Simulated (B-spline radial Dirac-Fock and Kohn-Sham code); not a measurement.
## Total and shell-resolved photoionisation of Bk⁺

System: Bk⁺ in the configuration [Rn] 5f9 7p1 (not the ground configuration).

The computed values come from an atomic code on a B-spline grid: Dirac-Hartree-Slater photoionisation with all multipoles and Dirac-Fock thresholds.

Computed thresholds (eV): K 131562.1, L1 25278.9, L2 24383.1, L3 19447.0, M1 6566.3, M2 6160.0, M3 4997.5, M4 4367.6, M5 4141.9, N1 1767.5, N2 1580.7, N3 1266.9, N4 971.9, N5 915.4, N6 525.1, N7 510.2, O1 417.5, O2 340.4, O3 262.9, O4 147.7, O5 136.1, O6 15.48, O7 13.95, P1 70.48, P2 45.89, P3 33.15, Q2 8.05, Q3 7.28.

```
photon energy (eV)  total (b)  K (%)  L (%)  M (%)  N (%)  O (%)  P (%)  Q (%)
             21.22  4.030e+06      –      –      –      –   92.1      –    7.9
               110  9.606e+06      –      –      –      –   93.4    6.6    0.1
               150  6.279e+06      –      –      –      –   95.1    4.8    0.1
               314     769200      –      –      –      –   89.0   10.9    0.1
               600  2.607e+06      –      –      –   73.0   25.6    1.3    0.0
            1253.6  2.151e+06      –      –      –   86.9   12.5    0.6    0.0
            2984.4     383800      –      –      –   84.7   14.4    0.9    0.0
              5730     304600      –      –   72.7   22.5    4.5    0.4    0.0
            8047.8     144900      –      –   74.8   20.4    4.4    0.4    0.0
           17479.3      20280      –      –   74.5   20.2    4.8    0.6    0.0
           22162.9      25300      –   56.6   32.3    8.7    2.1    0.3    0.0
             34500      13300      –   74.1   19.2    5.2    1.3    0.2    0.0
             68000       2257      –   74.8   18.6    5.1    1.3    0.2    0.0
            102000      765.5      –   75.0   18.5    5.1    1.3    0.2    0.0
            172000      784.7   75.8   18.1    4.4    1.2    0.3    0.1    0.0
            174000      762.1   75.9   18.1    4.4    1.2    0.3    0.1    0.0
```

Q: With what power of the photon energy does the total fall between 172000 and 174000 eV?

A: As E^-2.52. The non-relativistic Born limit for an s electron far above threshold is E^-3.5; near threshold and at relativistic energies the fall is slower.
